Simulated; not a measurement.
Nudged elastic band run: CH$_{3}$B$_{2}$FO

Input:

```yaml
crystal:
  periodic: [false, false, false]
  atoms:
    - { symbol: B, position_ang: [-0.777777, 0.392113, 1.441966] }
    - { symbol: B, position_ang: [0.049328, 0.231096, 0.025704] }
    - { symbol: O, position_ang: [0.935178, 0.828264, -0.814769] }
    - { symbol: C, position_ang: [0.528404, -0.471664, -1.244497] }
    - { symbol: F, position_ang: [1.520461, -1.391196, -1.182399] }
    - { symbol: H, position_ang: [-1.868852, 0.886622, 1.471014] }
    - { symbol: H, position_ang: [-0.344579, -0.046147, 2.468915] }
    - { symbol: H, position_ang: [0.049938, -0.486189, -2.221834] }
basis:
  gaussian: { orbitals: "6-31G*" }
hamiltonian:
  xc: pbe0
  dispersion: d4
neb:
  order_check: false
  images: 5
  f_tol: 0.05
  max_iterations: 60
  initial_path: idpp
  final_atoms:
    - { symbol: B, position_ang: [-0.77798206, 0.39184213, 1.44244164] }
    - { symbol: B, position_ang: [0.0483792, 0.22791815, 0.0259669] }
    - { symbol: O, position_ang: [0.9342762, 0.82741786, -0.81323973] }
    - { symbol: C, position_ang: [0.52888552, -0.47182778, -1.24516548] }
    - { symbol: F, position_ang: [1.52110087, -1.39139337, -1.18333082] }
    - { symbol: H, position_ang: [-0.34613112, -0.04482945, 2.4707573] }
    - { symbol: H, position_ang: [-1.86781567, 0.88883551, 1.4700568] }
    - { symbol: H, position_ang: [0.05138806, -0.48506405, -2.22338662] }
```

Command:

```bash
$ dft run input.yaml --threads 1 --pin off --max-ram 2048MiB --backend cpu --events-out ev --progress --plain --runs-dir out
```

Output, in part (warnings, iteration lines, the closing report on the highest movable image, with atoms numbered from 0):

```
NEB end point (image 0): max|allowed force component| = 8.668e-3 eV/Å (the criterion of neb.relax_end_points is 1.000e-2)
NEB end point (image 6): max|allowed force component| = 1.265e-2 eV/Å (the criterion of neb.relax_end_points is 1.000e-2)
NEB iter   1: max|band force component| = 1.960e0 eV/Å  barrier→ = 0.4806 eV  barrier← = 0.4806 eV  Δτ_max = 0.0995 Å  (179 SCF iters)
NEB iter   2: max|band force component| = 6.079e-1 eV/Å  barrier→ = 0.3449 eV  barrier← = 0.3449 eV  Δτ_max = 0.0507 Å  (151 SCF iters)
NEB iter   3: max|band force component| = 3.793e-1 eV/Å  barrier→ = 0.3319 eV  barrier← = 0.3319 eV  CI = image 3  Δτ_max = 0.0340 Å  (151 SCF iters)
NEB iter   4: max|band force component| = 1.048e-1 eV/Å  barrier→ = 0.3302 eV  barrier← = 0.3302 eV  CI = image 3  Δτ_max = 0.0095 Å  (150 SCF iters)
NEB iter   5: max|band force component| = 3.862e-2 eV/Å  barrier→ = 0.3299 eV  barrier← = 0.3298 eV  CI = image 3  Δτ_max = 0.0000 Å  (253 SCF iters)
Total energy: -7192.56038480 eV, -264.3217188490 hartree
Atom 0 at    -0.773275     0.375976     1.498258 Å, force    -0.000619    -0.006593    -0.014862 eV/Å
Atom 1 at     0.074189     0.114134     0.038600 Å, force    -0.019119     0.004030     0.014950 eV/Å
Atom 2 at     1.287263     0.418097    -0.463998 Å, force     0.002885    -0.007353    -0.016390 eV/Å
Atom 3 at     0.447526    -0.378971    -1.348849 Å, force     0.006385    -0.029492     0.003676 eV/Å
Atom 4 at     0.926161    -1.636542    -1.523461 Å, force    -0.002048     0.024724     0.002003 eV/Å
Atom 5 at    -1.896918    -0.006207     1.650857 Å, force     0.003388     0.001996     0.002439 eV/Å
Atom 6 at    -0.253324     0.958750     2.405369 Å, force     0.002891     0.004350     0.005697 eV/Å
Atom 7 at     0.280478     0.097662    -2.312677 Å, force     0.006236     0.008337     0.002486 eV/Å
Dipole moment:    -0.298500     0.177665     0.028769 e Å
```

The run converged. A vibrational analysis at the climbing image gives one clearly imaginary mode, 298i cm⁻¹: a first-order saddle point.

Final band (atoms are numbered from 1 in the order of the input):

```tsv
image	path coordinate (Å)	energy (eV)	dihedral H7–B1–B2–O3 (°)
0	0.00	0.00	-94
1	0.61	0.08	-64
2	1.22	0.25	-34
3	1.84	0.33	-1
4	2.45	0.25	31
5	3.07	0.08	61
6	3.68	0.00	90
```

Run time: 59 s on 1 thread of Intel(R) Xeon(R) 6975P-C (Granite Rapids), with other jobs on the host, peak memory 0.19 GiB.
